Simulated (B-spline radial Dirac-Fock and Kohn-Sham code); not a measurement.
ΔSCF core binding energies without Breit or QED terms, calculated with a B-spline atomic structure program.

A sound run for the free lawrencium atom, configuration 1s2 2s2 2p6 3s2 3p6 3d10 4s2 4p6 4d10 4f14 5s2 5p6 5d10 5f14 6s2 6p6 7s2 7p1: The ground state converged in 11 iterations, with total energy -37706.91008 Ha, virial ratio 1.76048 and highest orbital energy -3.52 eV. ΔSCF binding energies: K (1s) 154068.9 eV, L3 (2p3/2) 22450.8 eV, M5 (3d5/2) 4895.9 eV.

A second run, with one unsound setting: The ground state had not converged after 97 iterations, with total energy -37706.90997 Ha, virial ratio 1.76053 and highest orbital energy -3.53 eV. ΔSCF binding energies: K (1s) 154068.9 eV, L3 (2p3/2) 22450.8 eV, M5 (3d5/2) 4895.9 eV (not all states converged, so these are not final).

```
iter   energy (Ha)        error
   1   -37702.33175647  5.89e+00
   2   -37704.97801119  3.96e-01
   3   -37705.25084249  3.76e-01
   4   -37705.48077502  3.57e-01
   5   -37705.67562543  3.39e-01
   6   -37705.84149616  3.22e-01
   7   -37705.98323405  3.06e-01
   8   -37706.10474192  2.91e-01
   9   -37706.20919775  2.77e-01
  17   -37706.66880537  1.95e-01
  25   -37706.82172205  1.43e-01
  33   -37706.87591367  1.05e-01
  41   -37706.89611398  7.79e-02
  49   -37706.90403299  5.80e-02
  57   -37706.90730854  4.34e-02
  65   -37706.90874113  3.25e-02
  73   -37706.90940282  2.45e-02
  81   -37706.90972409  1.84e-02
  89   -37706.90988701  1.39e-02
  97   -37706.90997272  1.05e-02
```

Question: Which fault fits the second run best?
A. box too small
B. damping too heavy
C. too few quadrature points
D. overfilled shell

Answer: B. The input had damp = 0.97; ndamp = 100: damp is so close to 1 that the orbitals hardly move in each step.
